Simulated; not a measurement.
Geometry optimisation, DFT PBE, scalar-relativistic, plane waves, PAW.

input.yaml

```yaml
crystal:
  lattice:
    - [7.67918, 0.0, 0.0]
    - [0.0, 7.67918, 0.0]
    - [0.0, 0.0, 20.79802]
  atoms:
    - { symbol: H, position: [0.409392, 0.0, 0.0480815] }
    - { symbol: H, position: [0.090608, 0.0, 0.0480815] }
    - { symbol: H, position: [0.909392, 0.0, 0.0480815] }
    - { symbol: H, position: [0.590608, 0.0, 0.0480815] }
    - { symbol: H, position: [0.409392, 0.5, 0.0480815] }
    - { symbol: H, position: [0.090608, 0.5, 0.0480815] }
    - { symbol: H, position: [0.909392, 0.5, 0.0480815] }
    - { symbol: H, position: [0.590608, 0.5, 0.0480815] }
    - { symbol: Si, position: [0.25, 0.0, 0.089696] }
    - { symbol: Si, position: [0.75, 0.0, 0.089696] }
    - { symbol: Si, position: [0.25, 0.5, 0.089696] }
    - { symbol: Si, position: [0.75, 0.5, 0.089696] }
    - { symbol: Si, position: [0.25, 0.25, 0.1549667] }
    - { symbol: Si, position: [0.75, 0.25, 0.1549667] }
    - { symbol: Si, position: [0.25, 0.75, 0.1549667] }
    - { symbol: Si, position: [0.75, 0.75, 0.1549667] }
    - { symbol: Si, position: [0.0, 0.25, 0.2202373] }
    - { symbol: Si, position: [0.5, 0.25, 0.2202373] }
    - { symbol: Si, position: [0.0, 0.75, 0.2202373] }
    - { symbol: Si, position: [0.5, 0.75, 0.2202373] }
    - { symbol: Si, position: [0.0, 0.0, 0.285508] }
    - { symbol: Si, position: [0.5, 0.0, 0.285508] }
    - { symbol: Si, position: [0.0, 0.5, 0.285508] }
    - { symbol: Si, position: [0.5, 0.5, 0.285508] }
    - { symbol: Si, position: [0.25, 0.0969069, 0.3459704] }
    - { symbol: Si, position: [0.75, 0.0969069, 0.3459704] }
    - { symbol: Si, position: [0.25, 0.4030931, 0.3459704] }
    - { symbol: Si, position: [0.75, 0.4030931, 0.3459704] }
    - { symbol: F, position: [0.75, 0.0192055, 0.423022] }
    - { symbol: F, position: [0.25, 0.4807945, 0.423022] }
    - { symbol: F, position: [0.75, 0.4807945, 0.423022] }
    - { symbol: H, position: [0.004725, 0.731341, 0.4081167] }
basis:
  ecutwfc: 420.0
kpoints:
  mp_grid: { grid: [2, 2, 1] }
hamiltonian:
  xc: pbe
  pseudopotentials: { kind: paw, paw: { folder: soft_1 } }
scf:
  occupations: { method: fermi_dirac, width: 0.02 }
  lower_state_search: "off"
relax:
  f_tol: 0.03
  max_steps: 60
  adjacent_minimum: "off"
  constraints: [{ sites: [0, 1, 2, 3, 4, 5, 6, 7, 8, 9, 10, 11] }]
output:
  write_density: true
  write_potential: true
  elf: true
  volumetric_format: npy
```

Run as:

```bash
$ dft run input.yaml --threads 2 --pin off --max-ram 5120MiB --backend cpu --events-out ev --progress --plain --runs-dir out
```

Q: Where does it end, and by what steps?

A: It converged. Limits of this set-up: thin slab, slab without dipole correction, open-shell adsorbate without spin. After 18 steps the energy has fallen by 4.733 eV; H32 moved furthest, 2.92 Å. Joined: Si25–H32 (3.62 → 1.50 Å).

```json
{"step": "0", "energy less start (eV)": "0.0000", "largest force component (eV/Å)": "1.880", "accepted": "yes"}
{"step": "1", "energy less start (eV)": "-0.6742", "largest force component (eV/Å)": "1.490", "accepted": "yes"}
{"step": "2", "energy less start (eV)": "-0.9724", "largest force component (eV/Å)": "0.597", "accepted": "yes"}
{"step": "3", "energy less start (eV)": "-1.1484", "largest force component (eV/Å)": "0.509", "accepted": "yes"}
{"step": "4", "energy less start (eV)": "-1.3417", "largest force component (eV/Å)": "0.709", "accepted": "yes"}
{"step": "5", "energy less start (eV)": "-1.6068", "largest force component (eV/Å)": "1.051", "accepted": "yes"}
{"step": "6", "energy less start (eV)": "-1.9921", "largest force component (eV/Å)": "1.484", "accepted": "yes"}
{"step": "7", "energy less start (eV)": "-2.4960", "largest force component (eV/Å)": "1.875", "accepted": "yes"}
{"step": "8", "energy less start (eV)": "-3.0993", "largest force component (eV/Å)": "1.975", "accepted": "yes"}
{"step": "9", "energy less start (eV)": "-3.6401", "largest force component (eV/Å)": "1.097", "accepted": "yes"}
{"step": "10", "energy less start (eV)": "-3.9435", "largest force component (eV/Å)": "0.664", "accepted": "yes"}
{"step": "11", "energy less start (eV)": "-4.1674", "largest force component (eV/Å)": "0.691", "accepted": "yes"}
{"step": "12", "energy less start (eV)": "-4.3426", "largest force component (eV/Å)": "0.480", "accepted": "yes"}
{"step": "13", "energy less start (eV)": "-4.4799", "largest force component (eV/Å)": "0.482", "accepted": "yes"}
{"step": "14", "energy less start (eV)": "-4.5887", "largest force component (eV/Å)": "0.354", "accepted": "yes"}
{"step": "15", "energy less start (eV)": "-4.6646", "largest force component (eV/Å)": "0.265", "accepted": "yes"}
{"step": "16", "energy less start (eV)": "-4.7135", "largest force component (eV/Å)": "0.138", "accepted": "yes"}
{"step": "17", "energy less start (eV)": "-4.7324", "largest force component (eV/Å)": "0.030", "accepted": "yes"}
{"step": "18", "energy less start (eV)": "-4.7329", "largest force component (eV/Å)": "0.018", "accepted": "yes"}
```

```xyz
32
Lattice="7.6792 0.0000 0.0000 0.0000 7.6792 0.0000 0.0000 0.0000 20.7980" Properties=species:S:1:pos:R:3
H 3.144 0.000 1.000
H 0.696 0.000 1.000
H 6.983 0.000 1.000
H 4.535 0.000 1.000
H 3.144 3.840 1.000
H 0.696 3.840 1.000
H 6.983 3.840 1.000
H 4.535 3.840 1.000
Si 1.920 0.000 1.865
Si 5.759 0.000 1.865
Si 1.920 3.840 1.865
Si 5.759 3.840 1.865
Si 1.920 1.920 3.172
Si 5.759 1.921 3.167
Si 1.920 5.758 3.268
Si 5.759 5.759 3.273
Si -0.006 1.912 4.498
Si 3.845 1.911 4.498
Si 0.004 5.756 4.677
Si 3.835 5.756 4.677
Si 0.010 0.071 5.966
Si 3.829 0.071 5.967
Si 0.001 3.761 5.961
Si 3.838 3.761 5.962
Si 1.919 0.690 7.199
Si 5.760 0.695 7.161
Si 1.920 3.111 7.168
Si 5.760 3.127 7.164
F 5.762 0.146 8.694
F 1.919 3.698 8.687
F 5.760 3.683 8.693
H 1.917 7.851 8.605
```

Run time: 3.3 min on 2 threads of Arm Neoverse V2, with other jobs on the host, peak memory 1.7 GiB.
